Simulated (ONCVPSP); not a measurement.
**radium (Ra), ONCV: configuration errors across variants**

* Element: Ra (Z = 88)
* Generator: ONCVPSP 4.0.1
* Type: optimised norm-conserving Vanderbilt (ONCV)
* Functional: PBE
* Relativity: scalar-relativistic
* Frozen core: [Xe] 4f14 5d10 6s2
* Valence charge: 8
* Reference configuration: 6p6 7s2
* Partial waves: 7s: rc 4.00 bohr, ncon 3, nbas 8, qcut 1.5 1/bohr, 2 projectors, debl 1.8 Ha; 6p: rc 3.20 bohr, ncon 4, nbas 8, qcut 4.4 1/bohr, 1 projector; d scattering state at 0.16 Ha: rc 3.90 bohr, ncon 4, nbas 9, qcut 2.2 1/bohr, 3 projectors, debl 1.9 Ha
* Local potential: polynomial inside 3.15 bohr (lpopt 4, dvloc0 -1 Ha)
* Core correction: Teter function, fcfact 3.25, rcfact 1.4

In the d channel the program set the typed energies aside and used 0.050, 1.950, 3.850 Ha.

All-electron excitation energies from the reference (eV): (1) 6p6 7s1 5.446; (2) 6p6 7s0 15.593; (3) 6p6 7s1.5 2.169; (4) 6p6 7s1 7p1 2.341.

1 further variants failed, have other tests or too few solved ones, and are left out.

Errors AE − PS in meV (a dash: test not solved or not reliable):

| change | (1) | (2) | (3) | (4) | bound ghosts | GHOST(+) flags above zero |
| --- | --- | --- | --- | --- | --- | --- |
| base | +2.5 | -3.1 | +0.6 | +102 | none | s |
| core correction Teter function, fcfact 2.5, rcfact 1.4 | +2.9 | +1.1 | +0.7 | +103 | none | s |
| p: nbas 7 | +2.5 | -3.1 | +0.6 | +102 | none | s |
| p: rc 2.7; local potential polynomial inside 2.70 bohr (lpopt 4, dvloc0 -1 Ha) | +2.9 | -4.3 | +0.7 | +42 | none | s, d |

(1) Give the same row for: local potential polynomial inside 2.80 bohr (lpopt 5, dvloc0 0 Ha).

## Answers

(1) +2.7, -3.9, +0.7, +7.1; bound ghosts: none; GHOST(+) flags above zero: s, d.

Cost: 5 timed runs behind this needed 4.3 to 4.4 s of wall time each (median 4.3 s), on one thread (processor not recorded).
